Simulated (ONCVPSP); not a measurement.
# PBE ONCV dataset for Cr (Z = 24), scalar-relativistic all-electron reference.

Input for ONCVPSP 4.0.1:

```
# ATOM AND REFERENCE CONFIGURATION
# atsym  z   nc   nv     iexc    psfile
  Cr 24.00    3    5        4      upf
#
#   n    l    f
    1    0    2.00
    2    0    2.00
    2    1    6.00
    3    0    2.00
    3    1    6.00
    3    2    5.00
    4    0    0.50
    4    1    0.50
#
# PSEUDOPOTENTIAL AND OPTIMIZATION
# lmax
    2
#
#   l,   rc,      ep,       ncon, nbas, qcut
    0    1.20    0.00    3    7    8.90
    1    1.35    0.00    3    6    9.70
    2    2.10    0.00    4    9    5.90
#
# LOCAL POTENTIAL
# lloc, lpopt,  rc(5),   dvloc0
    4    5    1.15    0.00
#
# VANDERBILT-KLEINMAN-BYLANDER PROJECTORs
# l, nproj, debl
    0    2    3.30
    1    2    3.80
    2    2    3.80
#
# MODEL CORE CHARGE
# icmod, fcfact, rcfact
    0    0.00    0.00
#
# LOG DERIVATIVE ANALYSIS
# epsh1, epsh2, depsh
   -4.00    5.00    0.02
#
# OUTPUT GRID
# rlmax, drl
    6.00    0.01
#
# TEST CONFIGURATIONS
# ncnf
    4
# nvcnf
#   n    l    f
    5
    3    0    2.00
    3    1    6.00
    3    2    5.00
    4    0    1.00
    4    1    0.00
#
    5
    3    0    2.00
    3    1    6.00
    3    2    5.00
    4    0    0.00
    4    1    0.00
#
    5
    3    0    2.00
    3    1    6.00
    3    2    4.00
    4    0    0.00
    4    1    0.00
#
    5
    3    0    2.00
    3    1    6.00
    3    2    5.00
    4    0    0.00
    4    1    1.00
#
```

Command:

```bash
oncvpsp.x < Cr.dat > Cr.out
```

Resulting log (shortened: citation, most of the input echo, consistency checks and plot data are left out):

```
ONCVPSP  (Optimized Norm-Conservinng Vanderbilt PSeudopotential)
scalar-relativistic version 4.0.1

#   n    l    f        energy (Ha)
    1    0    2.00    -2.1614832E+02
    2    0    2.00    -2.4541562E+01
    2    1    6.00    -2.0629870E+01
    3    0    2.00    -2.7457760E+00
    3    1    6.00    -1.6969816E+00
    3    2    5.00    -1.3313068E-01
    4    0    0.50    -1.6576767E-01
    4    1    0.50    -5.0940996E-02

Reference configufation results
  iterations    32
  all-electron total energy (Ha)   -1.05047157D+03

Begin loop to  construct optimized pseudo wave functions
and semi-local pseudopoentials for all angular momenta

Calculating optimized projector #   1

 for l=   0

    Fraction of norm inside rc  0.827432
    Optimizing pswf for qcut=   8.90 a_B^-1,  ecut=  39.62 Ha
    Residual kinetic energy error=  2.06D-05 Ha

    Energy error per electron        Cutoff
         Ha          eV             Ha
         0.01000     0.27211       23.10
         0.00100     0.02721       30.19
         0.00010     0.00272       35.60
         0.00001     0.00027       68.92

Calculating optimized projector #   2

 for l=   0

    Fraction of norm inside rc  0.027687
    Optimizing pswf for qcut=   8.90 a_B^-1,  ecut=  39.62 Ha
    Residual kinetic energy error=  4.30D-06 Ha

    Energy error per electron        Cutoff
         Ha          eV             Ha
         0.01000     0.27211       11.76
         0.00100     0.02721       24.85
         0.00010     0.00272       31.99
         0.00001     0.00027       37.84

Calculating optimized projector #   1

 for l=   1

    Fraction of norm inside rc  0.847980
    Optimizing pswf for qcut=   9.69 a_B^-1,  ecut=  46.92 Ha
    Residual kinetic energy error=  1.08D-07 Ha

    Energy error per electron        Cutoff
         Ha          eV             Ha
         0.01000     0.27211       20.60
         0.00100     0.02721       26.81
         0.00010     0.00272       32.52
         0.00001     0.00027       36.94

Calculating optimized projector #   2

 for l=   1

    Fraction of norm inside rc  0.012797
    Optimizing pswf for qcut=   9.69 a_B^-1,  ecut=  46.92 Ha
    Residual kinetic energy error=  5.08D-09 Ha

    Energy error per electron        Cutoff
         Ha          eV             Ha
         0.01000     0.27211       10.61
         0.00100     0.02721       17.90
         0.00010     0.00272       24.40
         0.00001     0.00027       29.94

   Wellstate for l =  2  n =  6
     eigenvalue =   3.6669
     asymptotic potential =   4.1669
     half-point radius =  3.6960

Calculating optimized projector #   1

 for l=   2

    Fraction of norm inside rc  0.802825
    Optimizing pswf for qcut=   5.90 a_B^-1,  ecut=  17.41 Ha
    Residual kinetic energy error=  8.06D-04 Ha

    Energy error per electron        Cutoff
         Ha          eV             Ha
         0.01000     0.27211       14.22
         0.00100     0.02721       17.35
         0.00010     0.00272       62.58
         0.00001     0.00027       78.04

Calculating optimized projector #   2

 for l=   2

    Fraction of norm inside rc  0.181381
    Optimizing pswf for qcut=   5.90 a_B^-1,  ecut=  17.41 Ha
    Residual kinetic energy error=  3.28D-02 Ha

    Energy error per electron        Cutoff
         Ha          eV             Ha
         0.01000     0.27211       27.57
         0.00100     0.02721       83.99
         0.00010     0.00272       96.16
         0.00001     0.00027      136.19

Construct Vanderbilt / Kleinmman-Bylander projectors

B matrix Hermiticity error, ll=   0
   1   2    1.9646E-04

  Orthonormal projector coefficients  1.1431E+01  1.4535E+00

B matrix Hermiticity error, ll=   1
   1   2    6.9191E-05

  Orthonormal projector coefficients  1.7851E+00 -3.3193E-02

B matrix Hermiticity error, ll=   2
   1   2    1.3970E-04

  Orthonormal projector coefficients -4.8074E+00 -2.0504E+00

Pseudoatom total energy  -83.350276

Diagnostic tests using Vanderbilt-Kleinman-Bylander pseudopotentials
  1 or more projectors used as specified by nproj input data

   l    rcore       rmatch      e in        delta e   norm test  slope test

   0   1.2046404   1.2412159  -2.7457760   0.0000358   1.0001472   1.0001741
   0   1.2046404   1.2412159  -0.1657677   0.0000045   1.0000649   1.0000600

   1   1.3577413   1.3989653  -1.6969816  -0.0000130   1.0001356   1.0001464
   1   1.3577413   1.3989653  -0.0509410   0.0000015   1.0000460   1.0000538

   2   2.1012108   2.1650081  -0.1331307  -0.0000016   1.0000382   1.0000378
   2   2.1012108   2.1650081   3.6668693   0.0000014   1.0000697   1.0000697

 Testing for bound ghosts
   n   l    E NL Schr. Eq   E Basis Diag.   E Cutoff

   1   0       -2.745740       -2.745718    130.15
   2   0       -0.165763        0.145029    130.15

   2   1       -1.696995       -1.696900     84.20
   3   1       -0.050939        0.277555     84.20

   3   2       -0.133132       -0.131710    100.42

 Testing for highly-localized positive-energy ghosts
       l    <radius>/rc     E Basis Diag.   E Cutoff

Test configuration 0

   n   l     f        eae           eps        diff
   1   0  2.0000 -216.14831709
   2   0  2.0000  -24.54156236
   2   1  6.0000  -20.62986970
   3   0  2.0000   -2.74577603   -2.74574028    3.58D-05
   3   1  6.0000   -1.69698163   -1.69699466   -1.30D-05
   3   2  5.0000   -0.13313068   -0.13313227   -1.59D-06
   4   0  0.5000   -0.16576767   -0.16576322    4.45D-06
   4   1  0.5000   -0.05094100   -0.05093949    1.50D-06

    Total energies and differences
      AE_ref= -1.05047157D+03  AE_tst= -1.05047157D+03  dif=  0.00D+00
      PS_ref= -8.33502764D+01  PS_tst= -8.33502764D+01  dif= -6.11D-13
      PSP excitation error=  6.11D-13

Test configuration 1

   n   l     f        eae           eps        diff
   1   0  2.0000 -216.12151506
   2   0  2.0000  -24.51717551
   2   1  6.0000  -20.60530078
   3   0  2.0000   -2.71913842   -2.71888980    2.49D-04
   3   1  6.0000   -1.67000899   -1.66995649    5.25D-05
   3   2  5.0000   -0.10706025   -0.10672699    3.33D-04
   4   0  1.0000   -0.14726729   -0.14748682   -2.20D-04

    Total energies and differences
      AE_ref= -1.05047157D+03  AE_tst= -1.05052795D+03  dif= -5.64D-02
      PS_ref= -8.33502764D+01  PS_tst= -8.34066750D+01  dif= -5.64D-02
      PSP excitation error=  2.17D-05

Test configuration 2

   n   l     f        eae           eps        diff
   1   0  2.0000 -216.38041077
   2   0  2.0000  -24.76630002
   2   1  6.0000  -20.85527375
   3   0  2.0000   -2.97610283   -2.97725055   -1.15D-03
   3   1  6.0000   -1.92842173   -1.92913771   -7.16D-04
   3   2  5.0000   -0.36288425   -0.36422340   -1.34D-03

    Total energies and differences
      AE_ref= -1.05047157D+03  AE_tst= -1.05027432D+03  dif=  1.97D-01
      PS_ref= -8.33502764D+01  PS_tst= -8.31532643D+01  dif=  1.97D-01
      PSP excitation error=  2.42D-04

Test configuration 3

psatom: WARNING lschvkbb convergence error n,l,iter=   3   1   5
ea(ii),et,emin,emax -6.021234E-02 -6.623358E-02 -6.623358E-02 -6.623358E-02
run_config: WARNING for fully non-local PS atom, stg. 1
 WARNING no output for configuration 4

Test configuration 4

   n   l     f        eae           eps        diff
   1   0  2.0000 -216.17309092
   2   0  2.0000  -24.56402754
   2   1  6.0000  -20.65250086
   3   0  2.0000   -2.77042845   -2.77074407   -3.16D-04
   3   1  6.0000   -1.72191785   -1.72214282   -2.25D-04
   3   2  5.0000   -0.15695857   -0.15741855   -4.60D-04
   4   1  1.0000   -0.06346451   -0.06339500    6.95D-05

    Total energies and differences
      AE_ref= -1.05047157D+03  AE_tst= -1.05041323D+03  dif=  5.83D-02
      PS_ref= -8.33502764D+01  PS_tst= -8.32919554D+01  dif=  5.83D-02
      PSP excitation error=  2.11D-05
```

The run took about 4.5 s on one core of a shared server CPU.
